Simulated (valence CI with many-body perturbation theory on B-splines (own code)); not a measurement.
# Fr80+: key properties

Method: relativistic CI+MBPT: five valence electrons over a frozen Dirac-Fock core [He], a basis of 9 s, 9 p, 8 d, 6 f, 3 g, 1 h functions for each j, with the one-electron correlation potential Σ1 (screened to all orders), the two-electron term Σ2, the three-electron term Σ3, Breit, model QED; selected single and double excitations, second order for the rest, scaled by the run's own slope (own B-spline code, finite nucleus).

No measured spectrum was set against this ion. As an estimate, large intervals hold to a few tenths of a per cent, small ones and those within an open d or f shell to about a per cent. Among the levels kept, up to 2700 cm⁻¹ of a level comes from second order outside the variational space, and about a tenth of that is noise between levels of different J, which matters for small intervals.

Levels are named by their leading jj configuration (3d3/2^4 stands for four electrons in 3d with j = 3/2), which in mixed levels can hold well under half, so a name can repeat and another be missing.

Rates and lifetimes use the calculated energies. Strong lines usually hold to 10 to 20 %, long lifetimes can be off by a factor of two.

Q: What is the ground level?

A: (2s^2 2p1/2^2 2p3/2) J=3/2, composition 49 % 2s2 2p3 2P° + 28 % 2s2 2p3 2D° + 23 % 2s2 2p3 4S°, g = 1.291.

Q: Where does the other parity begin?

A: At (2s 2p1/2^2 2p3/2^2) J=5/2, 253.6 Ry.

Q: Name the longest-lived excited levels whose lifetime is computed, and their main decay.

A: (2s^2 2p1/2 2p3/2^2) J=5/2 at 221.9 Ry lives 23.6 ps, mostly by M1 to (2s^2 2p1/2^2 2p3/2) J=3/2; (2s^2 2p1/2 2p3/2^2) J=1/2 at 227.1 Ry lives 7.77 ps, mostly by M1 to (2s^2 2p1/2^2 2p3/2) J=3/2; (2s^2 2p1/2 2p3/2^2) J=3/2 at 220.3 Ry lives 4.18 ps, mostly by M1 to (2s^2 2p1/2^2 2p3/2) J=3/2.

Q: Among levels below 1198.5 Ry, which E1 lines absorb most strongly from the ground level?

A: to (2s^2 2p1/2^2 3d5/2) J=5/2 at 0.09179 nm, f = 0.546; to (2s 2p1/2^2 2p3/2^2) J=3/2 at 0.3458 nm, f = 0.182; to (2s 2p1/2^2 2p3/2 3p1/2) J=5/2 at 0.07894 nm, f = 0.146.

Q: What is the ionisation energy?

A: 23576 eV; NIST lists 23570 ± 150 eV (theoretical).

The run behind this took 29 s (wall time) on one thread of Arm Neoverse V1. The host was shared with other jobs, which can slow a run.
